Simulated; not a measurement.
Results of a calculation; reference values are marked as such.
I-, 54 electrons, occupied as [Xe]. Code: a radial shooting solver on a logarithmic mesh with Libxc functionals. Model: scalar-relativistic Kohn-Sham, r2SCAN, spin-polarised, spherical densities, finite nucleus; meta-GGA in the generalised Kohn-Sham scheme; Fermi nuclear charge, rms radius 4.75 fm.

Normalised radial functions P(r) = r R(r), r in bohr:

```
   r/bohr * 4p, o 4d, + 5p (the largest magnitude, 1.28, reaches the edge; | marks zero, & curves that meet)
0.0009449                             &
 0.001091                             &
  0.00126                             &
 0.001467                             &
 0.001694                             &
 0.001957                             &
  0.00226                             &
 0.002631                             &
 0.003039                             &
 0.003509                             &
 0.004053                             &
  0.00468                             &
 0.005449                             &*
 0.006293                             &*
 0.007267                             &*
 0.008393                             &*
  0.00977                             &*
  0.01128                             & *
  0.01303                             o+*
  0.01505                             o+ *
  0.01738                             o+ *
  0.02023                             o+  *
  0.02337                             o+   *
  0.02699                             |o+   *
  0.03117                             |o+    *
  0.03628                             |o+     *
   0.0419                             | o+     *
  0.04839                             | o+      *
  0.05589                             |  &      *
  0.06455                             |  +o     *
  0.07514                             |  + o   *
  0.08678                             | +    &
   0.1002                             |+   *  o
   0.1157                             +*        o
   0.1347                          * +|          o
   0.1556                     *     + |           o
   0.1797                 *        +  |            o
   0.2075              *          +   |            o
   0.2397              *          +   |          o
    0.279                *         +  |       o
   0.3223                     *     + |  o
   0.3722                           o &
   0.4298                     o       |  +    *
   0.5004              o              |    +           *
   0.5779         o                   |     +                 *
   0.6674      o                      |     +                    *
   0.7708     o                       |    +                     *
   0.8901      o                      | +                     *
    1.036         o                 + |                  *
    1.197            o          +     |            *
    1.382                o  +         |        *
    1.596                 +  o        |    *
    1.858               +       o     | *
    2.146               +          o  |*
    2.478                +          o *
    2.862                 +          o*
    3.306                   +         &
    3.848                     +       &
    4.444                       +     &
    5.133                         +   &
    5.928                          +  &
    6.901                           + &
    7.969                            +&
    9.204                            +&
```

4p: eigenvalue -122.81 eV, 2 radial nodes at r = 0.120, 0.374 bohr, <r> = 0.793 bohr, 90 % of the charge inside 1.16 bohr. 4d: eigenvalue -43.452 eV, 1 radial node at r = 0.354 bohr, <r> = 0.922 bohr, 90 % of the charge inside 1.41 bohr. 5p: eigenvalue -0.286 eV, 3 radial nodes at r = 0.119, 0.362, 0.962 bohr, <r> = 2.68 bohr, 90 % of the charge inside 4.18 bohr.

Timing: the run behind this took 0.25 s of wall time on one thread (processor not recorded).
